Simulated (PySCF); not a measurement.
Positional isomers: norbornane formyl+boryl. Isolated molecules, 0 K electronic values unless said otherwise. One relaxed conformer stands for each flexible species; it need not be the lowest. Strings in code marks are SMILES.

Quantity: electronic energy of isomers of C8H13BO relative to `B[C@]12CC[C@](C=O)(CC1)C2`, in kcal/mol.

Level 1: PBE0-D4/def2-TZVP // PBE0-D4/def2-SVP (PySCF)
Level 2: B3LYP/6-311+G** // PBE0-D4/def2-SVP (PySCF)
Level 3: BP86/6-31G* // PBE0-D4/def2-SVP (PySCF)
Level 4: PBE/6-31G* // PBE0-D4/def2-SVP (PySCF)

```tsv
species	level 1	level 2	level 3	level 4
`B[C@@H]1[C@@H]2CC[C@@H](C2)[C@@H]1C=O`	2.93	3.48	(withheld)	(withheld)
`B[C@@H]1[C@H]2CC[C@]1(C=O)CC2`	1.23	1.53	2.56	2.43
`B[C@@H]1[C@@H]2CC[C@H]1[C@@H](C=O)C2`	(withheld)	2.67	(withheld)	3.50
`B[C@@]12CC[C@@H](C[C@@H]1C=O)C2`	-0.23	0.61	0.15	-0.05
`B[C@]1(C=O)[C@H]2CC[C@@H]1CC2`	1.65	(withheld)	2.93	2.61
```

**Question.** What belongs in the gaps?

**Answer.** 
- `B[C@@H]1[C@@H]2CC[C@@H](C2)[C@@H]1C=O`, level 3: 4.19
- `B[C@@H]1[C@@H]2CC[C@@H](C2)[C@@H]1C=O`, level 4: 4.06
- `B[C@@H]1[C@@H]2CC[C@H]1[C@@H](C=O)C2`, level 1: 2.31
- `B[C@@H]1[C@@H]2CC[C@H]1[C@@H](C=O)C2`, level 3: 3.65
- `B[C@]1(C=O)[C@H]2CC[C@@H]1CC2`, level 2: 3.16
